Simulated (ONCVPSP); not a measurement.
# Es (Z = 99) ONCV: all-electron and pseudo phase curves

ONCVPSP 4.0.1 input, shortened (lines: element, Z, core and valence counts, functional; n l f; lmax; l rc ep ncon nbas qcut; lloc lpopt rc5 dvloc0; l nproj debl; icmod fcfact rcfact), PBE, scalar-relativistic:

```
  Es 99.00   13    3        4      upf
    1    0    2.00
    2    0    2.00
    2    1    6.00
    3    0    2.00
    3    1    6.00
    3    2   10.00
    4    0    2.00
    4    1    6.00
    4    2   10.00
    4    3   14.00
    5    0    2.00
    5    1    6.00
    5    2   10.00
    5    3   11.00
    6    0    2.00
    6    1    6.00
    3
    0    1.50    0.00    3    7    5.60
    1    1.75    0.00    4    7    5.60
    2    1.85    0.03    4    7    6.20
    3    1.10    0.00    4    9   11.60
    4    1    0.80    0.00
    0    3    2.60
    1    1    3.10
    2    2    1.20
    3    3    2.30
    3    5.00    1.15
```

In the s channel the program set the typed energies aside and used -2.674, 0.250, 2.850 Ha. In the d channel the program set the typed energies aside and used 0.050, 1.250 Ha.

The phase is arctan(r·R′/R) of the radial function R(r), unwrapped; energies in Ha, scanned from -4 to 5 Ha. A pole is an energy at which the radial function vanishes at the test radius. The pseudo phase is shifted by a multiple of π to meet the all-electron one at the reference energy, and phase errors are pseudo minus all-electron; the curves can meet again beyond the range given. Levels narrower than the energy grid can be missing from the lists of poles. Where the grid stepped over a known ghost or core level, its pole and its step of π were put in at the level’s energy.

For each channel, where are the poles, and over which energies does the pseudopotential scatter like the atom?

```csv
channel,radius (bohr),reference energy (Ha),"poles, all-electron","poles, pseudo",unbroken range about the reference energy with phases within 0.05 rad,phase error 1 Ha above the reference energy (rad)
s,1.52,-2.67,-0.61,-0.61,the whole range,+0.000
p,1.78,-1.44,0.29,0.20,below 1.5,-0.004
d,1.88,0.05,2.30,"-0.10, 2.30",above -0.1,+0.000
f,1.12,-0.70,2.58,2.58,the whole range,-0.000
```

Note: ghosts flagged at negative energy: s at -371.1 eV, p at -291.7 eV, d at -2.63 eV (the flag in d may be a real empty level of the ion); GHOST(+) flagged for s at 440.0 eV. A true bound ghost makes a file unfit for plane-wave use.

Phases in the f channel:

```csv
E (Ha),all-electron,pseudo
-3.98,0.864,0.864
-3.74,0.801,0.801
-3.50,0.725,0.725
-3.26,0.632,0.632
-3.02,0.518,0.518
-2.78,0.378,0.378
-2.54,0.210,0.210
-2.30,0.018,0.018
-2.06,-0.191,-0.191
-1.82,-0.398,-0.398
-1.58,-0.589,-0.589
-1.34,-0.753,-0.753
-1.10,-0.890,-0.890
-0.86,-1.003,-1.003
-0.62,-1.095,-1.095
-0.38,-1.170,-1.170
-0.14,-1.233,-1.233
0.10,-1.286,-1.286
0.34,-1.331,-1.331
0.58,-1.370,-1.370
0.82,-1.404,-1.404
1.06,-1.434,-1.434
1.30,-1.461,-1.461
1.54,-1.485,-1.485
1.78,-1.507,-1.507
2.02,-1.528,-1.528
2.26,-1.547,-1.547
2.50,-1.565,-1.565
2.74,-1.582,-1.582
2.98,-1.598,-1.598
3.22,-1.614,-1.614
3.46,-1.629,-1.629
3.70,-1.644,-1.644
3.94,-1.659,-1.659
4.18,-1.673,-1.673
4.42,-1.688,-1.688
4.66,-1.703,-1.703
4.90,-1.718,-1.718
```

Timing: the ONCVPSP run behind this took 8.1 s (wall time) on one thread (processor not recorded).
